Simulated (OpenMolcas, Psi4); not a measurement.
**CH2NOSn (SMILES O=C=[N][SnH2]): the dipole moment, rung by rung**

CH2NOSn: 6 atoms, total charge 0, spin state doublet. As SMILES, `O=C=[N][SnH2]`. The coordinates come from a PBE0-D4/def2-TZVP relaxation.

```xyz
6

O     1.5703   -2.1298    1.2274
C     1.0694   -1.2013    0.7247
N     0.6086   -0.2173    0.2157
Sn   -1.0685    0.5264   -0.6496
H    -0.4746    1.2991   -2.0671
H    -1.6631    1.6590    0.5026
```

Quantity: the dipole moment, in D. The values are calculated.

```tsv
level	kind	program	value (D)	CPU time
USVWN5/def2-SVP (core potential)	LDA	Psi4	2.92	9.3 s
UBLYP/def2-SVP (core potential)	GGA	Psi4	2.77	15 s
UM06-L/def2-SVP (core potential)	meta-GGA	OpenMolcas	3.20	—
UTPSS/def2-SVP (core potential)	meta-GGA	OpenMolcas	2.91	—
UM06-2X/def2-SVP (core potential)	hybrid meta-GGA	OpenMolcas	3.52	—
UPBE0/def2-SVP (core potential)	global hybrid	OpenMolcas	3.33	—
U-wB97M-V/def2-SVP (core potential)	range-separated hybrid	Psi4	3.40	76 s
U-wB97X-D/def2-SVP (density fitting, core potential)	range-separated hybrid	Psi4	3.36	5.1 s
```

The values span 2.77 to 3.52 D. Magnitudes only. CPU times are rough (shared hosts, several kinds of processor): they show what a rung costs within a factor of a few.

Hardware used for the timed runs behind this: one thread of various AMD EPYC and Intel Xeon processors. The machines were shared with other jobs.
